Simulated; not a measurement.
## A barrier at the coupled-cluster level

Start structure (AlH4Cl2OF, singlet), relaxed at PBE0-D4/def2-TZVP:

Al1  (-0.967, 0.333, -0.325)
H2  (-1.052, -0.806, 0.810)
Cl3  (-1.261, -0.337, -2.307)
Cl4  (-1.808, 2.173, 0.222)
H5  (1.378, -0.019, 0.295)
O6  (0.941, 0.582, -0.350)
H7  (0.237, -1.194, 1.371)
F8  (1.185, -1.207, 1.503)
H9  (1.347, 0.476, -1.219)
(Å)

The step: AlHCl₂ ([Cl][AlH][Cl]) + H₂O + HF → AlHCl₂O ([OH][Al]([Cl])[Cl]) + HF + H₂; bonds formed: H2–H7, H5–F8; dative contacts that become bonds: Al1–O6; bonds broken: Al1–H2, H5–O6, H7–F8. Program: an electronic-structure code. Basis: def2-TZVPP and def2-QZVPP. Cores are frozen in the correlated methods. Extrapolation: Hartree–Fock as exp(−7.88 √X), correlation as X^−2.97. Energies below are by CCSD(T) at an estimated basis limit (MP2 extrapolated from triple and quadruple zeta, plus CCSD(T) − MP2 in triple zeta).

Q: What are the electronic barrier and the energy of the step, from the start structure to the end structure? (To be estimated.)

A: By the calculation: Barrier 0.528 eV; step energy -0.115 eV (downhill); reverse barrier, their difference, 0.643 eV. Barrier and step energy count from the start structure, the reverse barrier from the end structure.

The saddle point: One imaginary mode of 1000i cm⁻¹.
| pair | start (Å) | saddle (Å) | end (Å) |
| --- | --- | --- | --- |
| Al1–O6 | 1.92 | 1.81 | 1.71 |
| H2–H7 | 1.46 | 0.93 | 0.76 |
| H5–F8 | 1.71 | 1.18 | 0.95 |
| Al1–H2 | 1.61 | 1.74 | 2.12 |
| H5–O6 | 0.98 | 1.17 | 1.63 |
| H7–F8 | 0.96 | 1.26 | 2.21 |

Zero-point energy (harmonic, PBE0-D4): ZPE is 1.330 eV at the start and 1.197 eV at the saddle, so the barrier goes from 0.528 to 0.395 eV.

The T1 diagnostic stays at or below 0.011.

Labels in which every atom is bracketed show which atoms are joined, not bond orders.

For scale, one of the runs: CCSD(T)/def2-TZVPP, 244 basis functions, launched by `dft run in.yaml --threads 8 --pin off --events-out ev --progress --plain --max-ram 19148MiB`. Time: 44 s of wall clock on 8 CPU threads of an Intel Xeon Platinum 8488C; the host was shared. Peak host memory: 4.7 GiB.
